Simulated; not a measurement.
Results of a calculation; reference values are marked as such.
Problem. All-electron atom: At LXXIII in [Ne] 3s2 3p1 (the NIST ground configuration). Level of theory: scalar-relativistic Kohn-Sham, SCAN, spin-polarised, spherical densities, finite nucleus; open shells are filled with parallel spins first (spin-orbit coupling, left out, can overturn this in heavy ions); meta-GGA in the generalised Kohn-Sham scheme; Fermi nuclear charge, rms radius 5.5391 fm (a radial shooting solver on a logarithmic mesh with Libxc functionals). Some entries of the table are withheld. Estimate them.

orbital,occ.,eigenvalue (eV),<1/r> (bohr^-1)
1s up,1,-102617.4,107.2
1s down,1,-102611.6,107.2
2s up,1,-23760.40,25.56
2s down,1,-23756.22,25.56
2p up,3,-21194.10,22.13
2p down,3,-21187.86,22.13
3s up,1,-9673.305,(1)
3s down,1,-9647.859,(2)
3p up,1,-8921.497,9.291

Solution. 
(1) 3s up <1/r> (bohr^-1): 10.26
(2) 3s down <1/r> (bohr^-1): 10.26

Timing: the calculation behind this took 2.7 s on one thread (processor not recorded).
